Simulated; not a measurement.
Abridged output of a molecular run:

```
Functional definition: HF
1114 factors; integrals over basis functions are off by at most 1.2e-3 eV
mean field evaluation 1: about -20590.2071 eV, gradient 3.5e1 eV
mean field evaluation 2: about -20590.2095 eV, gradient 3.5e1 eV
mean field evaluation 4: about -20593.5620 eV, gradient 3.3e0 eV
mean field evaluation 8: about -20593.6079 eV, gradient 2.3e-1 eV
mean field evaluation 16: about -20593.6042 eV, gradient 5.7e-1 eV
mean field -20593.60804230 eV, -756.8011367055 hartree, gradient 9.4e-7 eV, S^2 0.000000; 0 other end points of the search recorded, 0 dependent functions left out
13 core orbitals not correlated: weight in the atoms' cores, before any rotation towards them, 1.000 or more for the frozen orbitals, at most 0.000 for the correlated occupied ones
reference -20593.60804230 eV, -756.8011367055 hartree; 15, 15 occupied and 85, 85 virtual orbitals, 1114 factors
second order -17.90059612 eV of doubles, -0.00000000 eV of singles
cycle   1  -18.83764501 eV  change   -9.4e-1 eV  update   1.0e-1
cycle   2  -19.34932110 eV  change   -5.1e-1 eV  update   3.1e-2
cycle   3  -19.46479029 eV  change   -1.2e-1 eV  update   1.5e-2
cycle   4  -19.46291709 eV  change    1.9e-3 eV  update   3.6e-3
cycle   5  -19.46138877 eV  change    1.5e-3 eV  update   1.3e-3
cycle   6  -19.46142425 eV  change   -3.5e-5 eV  update   4.1e-4
cycle   7  -19.46125334 eV  change    1.7e-4 eV  update   1.3e-4
cycle   8  -19.46121251 eV  change    4.1e-5 eV  update   5.0e-5
cycle   9  -19.46122300 eV  change   -1.0e-5 eV  update   2.0e-5
perturbative correction -0.53295654 eV, -0.0195857915 hartree
Total energy: -20613.60222183 eV, -757.5359092508 hartree
```

Its atoms:

```xyz
12

F    -1.724   -1.157   -0.986
Si   -0.521   -0.349   -0.299
Si    0.745    0.846   -1.831
C     0.175   -1.045    1.250
C    -0.761    0.188    1.439
H     1.368   -0.058   -2.832
H     1.810    1.534   -1.054
H    -0.085    1.857   -2.537
H    -0.219   -1.988    1.618
H     1.221   -0.905    1.502
H    -0.299    1.097    1.809
H    -1.712   -0.021    1.921
```

Which basis set was used?
A. def2-SVP
B. def2-QZVPP
C. cc-pV(T+d)Z
D. def2-TZVPPD

A. It gives 113 functions.

Write the keys of the input that set method, charge and spin (a neutral closed shell needs none for the last two).


```yaml
correlation: {method: ccsd_t}
```

Wall times of runs on this molecule (12 atoms): CCSD(T)/def2-SVP single point, 7 s; CCSD(T)/def2-TZVPP single point, 4 min. They ran on 4 threads of Arm Neoverse V1. The hosts were shared, so the times are rough. The program was a development build.
